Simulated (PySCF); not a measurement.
Species: C4H5N2O (charge -1).
Geometry (GFN2-xTB, Å), atoms numbered from 1 in this order:
```
atom  x, y, z in Å
C1     1.9204   -0.0791   -0.0917
O2     0.9258    0.8828   -0.1927
C3    -0.3812    0.3643   -0.0409
C4    -1.5551    1.1124   -0.0328
N5    -2.6045    0.2999    0.1270
N6    -2.1599   -0.9547    0.2264
C7    -0.8244   -0.9431    0.1278
H8     2.8796    0.4367   -0.2039
H9     1.8341   -0.8461   -0.8770
H10    1.9006   -0.5903    0.8831
H11   -1.6748    2.1801   -0.1353
H12   -0.2593   -1.8637    0.1839
```

Jobs on this species (12 atoms, 52 electrons) with PySCF (density fitting). Hardware of each: an Intel Xeon Platinum 8488C with one thread (shared host). Times come from a shared host and carry two figures at best. Peak memory is the resident size of the whole Python process, interpreter and libraries included.

```tsv
level and settings	work	basis functions	SCF cycles	wall time	peak memory
X3LYP/def2-SVPD, start guess atom	shieldings, ring-centre shieldings	183	?	?	?
PBE0/pcSseg-1	shieldings, ring-centre shieldings, charges and field gradients, density and orbital grids written	144	14	18 s	0.71 GiB
OLYP/pcSseg-1	shieldings, ring-centre shieldings	144	17	18 s	0.72 GiB
HCTH407/def2-SVPD, start guess sap	shieldings, ring-centre shieldings	183	16	31 s	0.70 GiB
PBE0/aug-pcSseg-1, grid level 4	1 singlet by full TDDFT, 5 Tamm–Dancoff triplets, polarisability, density and orbital grids written	227	15	49 s	0.86 GiB
PBE0/def2-SVPD	6 singlets by full TDDFT, 2 Tamm–Dancoff triplets, polarisability, density and orbital grids written	183	14	23 s	0.74 GiB
```

Task: Fill in the missing figures.

Result: 
- X3LYP/def2-SVPD, start guess atom; shieldings, ring-centre shieldings: 23 s, 0.74 GiB, 13 SCF cycles

Task: What do all jobs in the table cost together?

Result: About 2.7 min; the longest takes about 30 % of that, and about 2.7 times as long as the shortest.
